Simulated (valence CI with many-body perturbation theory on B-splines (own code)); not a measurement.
**E1 line list for Cm⁶⁵⁺**

Method: relativistic CI+MBPT: three valence electrons over a frozen Dirac-Fock core [Ar] 3d10, a basis of 11 s, 11 p, 10 d, 8 f, 5 g, 2 h functions for each j, with the one-electron correlation potential Σ1 (screened to all orders), the two-electron term Σ2, the three-electron term Σ3, Breit, model QED; selected single and double excitations, second order for the rest, scaled by the run's own slope (own B-spline code, finite nucleus).

No measured spectrum was set against this ion. As an estimate, large intervals hold to a few tenths of a per cent, small ones and those within an open d or f shell to about a per cent.

Lines 1 to 50 of 554 in falling wavelength, among levels below 1855.3 eV, chosen from the strongest by gf and those to the six lowest levels. Wavelengths and rates use the calculated energies. Electric multipoles are in the length gauge, E1 and E2 with the static RPA response of the core. Weak lines are less certain than strong ones. Lines between different terms over intervals too small for the method are left out, as are lines whose strength nearly cancels. Where a level lies close to another of its J and parity, the split of strength between their lines is uncertain.

Levels are named by their leading jj configuration (3d3/2^4 stands for four electrons in 3d with j = 3/2), which in mixed levels can hold well under half, so a name can repeat and another be missing. Letters in brackets count levels of one name in rising energy.

| λ vac (nm) | Upper | Lower | A (s⁻¹) | S (a.u.) with core polarisation | S without |
| --- | --- | --- | --- | --- | --- |
| 8.910 | (4s 4p1/2 4p3/2) J=3/2 [a] | (4s^2 4p3/2) J=3/2 | 5.88e+09 | 8.22e-03 | 8.66e-03 |
| 8.685 | (4p1/2 4p3/2 4f5/2) J=9/2 | (4s 4p3/2 4f5/2) J=7/2 [b] | 2.18e+10 | 7.06e-02 | 7.43e-02 |
| 8.646 | (4p1/2 4d3/2 4d5/2) J=9/2 | (4s 4d3/2 4d5/2) J=7/2 [b] | 2.01e+10 | 6.40e-02 | 6.74e-02 |
| 8.425 | (4p1/2 4p3/2 4d5/2) J=7/2 [b] | (4s 4p3/2 4d5/2) J=5/2 [b] | 2.95e+10 | 6.98e-02 | 7.35e-02 |
| 8.374 | (4p1/2 4p3/2 4f7/2) J=11/2 | (4s 4p3/2 4f7/2) J=9/2 [c] | 3.82e+10 | 1.33e-01 | 1.40e-01 |
| 8.290 | (4p1/2 4d5/2^2) J=9/2 | (4s 4d5/2^2) J=7/2 | 3.78e+10 | 1.06e-01 | 1.12e-01 |
| 8.263 | (4s 4p1/2 4f5/2) J=7/2 | (4s^2 4f5/2) J=5/2 | 4.32e+10 | 9.63e-02 | 1.01e-01 |
| 8.254 | (4p1/2 4p3/2 4f7/2) J=9/2 [b] | (4s 4p3/2 4f7/2) J=7/2 [b] | 3.07e+10 | 8.53e-02 | 8.98e-02 |
| 8.220 | (4s 4p1/2 4d5/2) J=7/2 | (4s^2 4d5/2) J=5/2 | 4.01e+10 | 8.80e-02 | 9.27e-02 |
| 8.156 | (4s 4p1/2 4p3/2) J=5/2 | (4s^2 4p3/2) J=3/2 | 3.46e+10 | 5.55e-02 | 5.85e-02 |
| 8.132 | (4p1/2 4d3/2 4d5/2) J=9/2 | (4s 4d3/2 4d5/2) J=9/2 | 2.32e+10 | 6.17e-02 | 6.49e-02 |
| 8.130 | (4s 4p1/2 4f7/2) J=9/2 | (4s^2 4f7/2) J=7/2 | 5.25e+10 | 1.39e-01 | 1.46e-01 |
| 8.077 | (4p1/2 4d5/2^2) J=5/2 | (4s 4d5/2^2) J=3/2 | 3.73e+10 | 5.82e-02 | 6.12e-02 |
| 7.946 | (4s 4p1/2 4f7/2) J=7/2 [b] | (4s^2 4f7/2) J=7/2 | 4.17e+10 | 8.26e-02 | 8.70e-02 |
| 7.918 | (4s 4p1/2 4f5/2) J=5/2 [b] | (4s^2 4f5/2) J=5/2 | 4.09e+10 | 6.01e-02 | 6.33e-02 |
| 7.838 | (4s 4p1/2 4f7/2) J=5/2 | (4s^2 4f7/2) J=7/2 | 4.94e+10 | 7.05e-02 | 7.41e-02 |
| 7.796 | (4p1/2^2 4p3/2) J=3/2 | (4s 4p1/2 4p3/2) J=3/2 [b] | 3.75e+10 | 3.51e-02 | 3.70e-02 |
| 7.779 | (4s 4p1/2 4d5/2) J=5/2 [b] | (4s^2 4d5/2) J=5/2 | 3.95e+10 | 5.50e-02 | 5.79e-02 |
| 7.749 | (4p1/2 4p3/2 4d3/2) J=7/2 | (4s 4p3/2 4d3/2) J=7/2 | 3.42e+10 | 6.29e-02 | 6.62e-02 |
| 7.745 | (4s 4p1/2^2) J=1/2 | (4s^2 4p1/2) J=1/2 | 8.07e+10 | 3.70e-02 | 3.90e-02 |
| 7.702 | (4p1/2^2 4d5/2) J=5/2 | (4s 4p1/2 4d5/2) J=3/2 | 4.26e+10 | 5.76e-02 | 6.06e-02 |
| 7.636 | (4p1/2 4d5/2^2) J=3/2 | (4s 4d5/2^2) J=5/2 | 6.88e+10 | 6.05e-02 | 6.37e-02 |
| 7.633 | (4p1/2 4p3/2 4f5/2) J=7/2 | (4s 4p3/2 4f5/2) J=7/2 [a] | 3.15e+10 | 5.52e-02 | 5.81e-02 |
| 7.611 | (4p1/2 4d5/2^2) J=5/2 | (4s 4d5/2^2) J=5/2 | 4.20e+10 | 5.48e-02 | 5.77e-02 |
| 7.593 | (4p1/2 4p3/2 4f7/2) J=7/2 [b] | (4s 4p3/2 4f7/2) J=5/2 [a] | 3.67e+10 | 6.35e-02 | 6.67e-02 |
| 7.592 | (4p1/2^2 4d5/2) J=5/2 | (4s 4p1/2 4d5/2) J=5/2 [b] | 5.22e+10 | 6.76e-02 | 7.12e-02 |
| 7.563 | (4p1/2^2 4f5/2) J=5/2 | (4s 4p1/2 4f5/2) J=3/2 | 5.17e+10 | 6.62e-02 | 6.96e-02 |
| 7.552 | (4p1/2 4p3/2 4f5/2) J=9/2 | (4s 4p3/2 4f7/2) J=9/2 [a] | 3.32e+10 | 7.05e-02 | 7.42e-02 |
| 7.529 | (4p1/2^2 4f5/2) J=5/2 | (4s 4p1/2 4f5/2) J=5/2 [b] | 6.32e+10 | 7.99e-02 | 8.41e-02 |
| 7.504 | (4p1/2^2 4f7/2) J=7/2 | (4s 4p1/2 4f7/2) J=5/2 | 7.21e+10 | 1.20e-01 | 1.26e-01 |
| 7.476 | (4p1/2 4d5/2^2) J=7/2 | (4s 4d5/2^2) J=9/2 | 7.28e+10 | 1.20e-01 | 1.26e-01 |
| 7.456 | (4p1/2 4d5/2^2) J=9/2 | (4s 4d5/2^2) J=9/2 | 3.74e+10 | 7.66e-02 | 8.06e-02 |
| 7.434 | (4p1/2 4p3/2 4f7/2) J=5/2 [b] | (4s 4p3/2 4f7/2) J=3/2 | 6.69e+10 | 8.14e-02 | 8.56e-02 |
| 7.407 | (4p1/2^2 4f7/2) J=7/2 | (4s 4p1/2 4f7/2) J=7/2 [b] | 7.37e+10 | 1.18e-01 | 1.24e-01 |
| 7.403 | (4p1/2 4p3/2 4d5/2) J=3/2 [a] | (4s 4p3/2 4d5/2) J=5/2 [a] | 7.43e+10 | 5.95e-02 | 6.27e-02 |
| 7.348 | (4s 4p1/2 4p3/2) J=3/2 [b] | (4s^2 4p3/2) J=3/2 | 5.31e+10 | 4.16e-02 | 4.38e-02 |
| 7.290 | (4p1/2 4p3/2 4f7/2) J=7/2 [c] | (4s 4p3/2 4f7/2) J=9/2 [b] | 6.92e+10 | 1.06e-01 | 1.11e-01 |
| 7.277 | (4p1/2 4p3/2 4f7/2) J=9/2 [b] | (4s 4p3/2 4f7/2) J=9/2 [b] | 3.84e+10 | 7.31e-02 | 7.69e-02 |
| 7.254 | (4p1/2^2 4f7/2) J=7/2 | (4s 4p1/2 4f7/2) J=9/2 | 1.06e+11 | 1.59e-01 | 1.67e-01 |
| 7.241 | (4p1/2^2 4f5/2) J=5/2 | (4s 4p1/2 4f5/2) J=7/2 | 1.09e+11 | 1.22e-01 | 1.28e-01 |
| 7.237 | (4s 4p1/2 4p3/2) J=1/2 | (4s^2 4p3/2) J=3/2 | 6.13e+10 | 2.29e-02 | 2.41e-02 |
| 7.227 | (4p1/2^2 4d3/2) J=3/2 | (4s 4p1/2 4d3/2) J=5/2 | 1.19e+11 | 8.89e-02 | 9.36e-02 |
| 7.226 | (4p1/2 4p3/2 4f7/2) J=5/2 [a] | (4s 4p3/2 4f7/2) J=7/2 [a] | 5.23e+10 | 5.84e-02 | 6.14e-02 |
| 7.214 | (4p1/2^2 4d5/2) J=5/2 | (4s 4p1/2 4d5/2) J=7/2 | 1.08e+11 | 1.20e-01 | 1.27e-01 |
| 7.212 | (4p1/2 4d3/2 4d5/2) J=7/2 [b] | (4s 4d3/2 4d5/2) J=9/2 | 7.39e+10 | 1.09e-01 | 1.15e-01 |
| 7.209 | (4p1/2 4p3/2 4f7/2) J=9/2 [a] | (4s 4p3/2 4f7/2) J=11/2 | 8.33e+10 | 1.54e-01 | 1.62e-01 |
| 7.207 | (4p1/2 4p3/2 4f7/2) J=7/2 [a] | (4s 4p3/2 4f7/2) J=9/2 [a] | 8.01e+10 | 1.18e-01 | 1.25e-01 |
| 7.105 | (4p1/2 4p3/2 4d5/2) J=7/2 [a] | (4s 4p3/2 4d5/2) J=9/2 | 8.82e+10 | 1.25e-01 | 1.32e-01 |
| 7.076 | (4p1/2 4p3/2 4d5/2) J=5/2 [b] | (4s 4p3/2 4d5/2) J=7/2 [a] | 5.26e+10 | 5.52e-02 | 5.81e-02 |
| 7.069 | (4p1/2 4p3/2^2) J=3/2 | (4s 4p3/2^2) J=5/2 | 9.31e+10 | 6.49e-02 | 6.83e-02 |

Time and hardware: the calculation behind this needed 1.9 min (wall time) on one thread of Arm Neoverse V1. The host was shared with other jobs.
